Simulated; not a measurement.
H2O2, charge +1, doublet, at a GFN2-xTB geometry (a state made from the parent by changing its charge; the spin is typed, not shown lowest).

Here is a job for the program.
Input:
```yaml
crystal:
  periodic: [false, false, false]
  atoms:
    - {symbol: O, position_ang: [-0.59065691, -0.01900468, 0.25930853]}
    - {symbol: O, position_ang: [0.59065691, 0.01900468, -0.25930853]}
    - {symbol: H, position_ang: [-1.28947104, -0.03417302, -0.46351846]}
    - {symbol: H, position_ang: [1.28947104, 0.03417302, 0.46351846]}
basis:
  gaussian:
    orbitals: def2-SVPD
total_charge: 1
magnetization: {spin_polarized: true, initial_magnetization: 1}
correlation: {method: mp2}
```

What number of basis functions does MP2/def2-SVPD give?

62

Estimate the total energy that MP2/def2-SVPD returns for this input.

-150.6824 Eh

Estimate the SCF-reference <S^2> that MP2/def2-SVPD returns for this input.

0.771
